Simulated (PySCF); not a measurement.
# Finite-field polarisability of H- (hydrogen, charge -1)

1s2, closed-shell 1S. Calculation: PySCF 2.14, in def2-QZVPPD (4s4p2d1f, 33 functions); no relativity, point nucleus. Frozen: nothing. Energy changes in a uniform field (μhartree):

```
axis  F (au)        HF       MP2      CCSD   CCSD(T)
   x  0.0026   -97.732   -97.868  -106.108  -106.108
   x  0.0052  -390.790  -391.289  -424.166  -424.166
```

Task: Derive α along x at CCSD(T) from the two fields.

Result: With ΔE = −αF²/2 − γF⁴/24, α = −(16 ΔE(F) − ΔE(2F))/(6F²) = 31.40 bohr³.

Task: And the mean polarisability at each level?

Result: HF 28.92, MP2 28.96, CCSD 31.40, CCSD(T) 31.40 bohr³.

The polarisability of an anion needs two sets of diffuse s and p functions; this basis lacks them, so these values show the method and not the converged property.
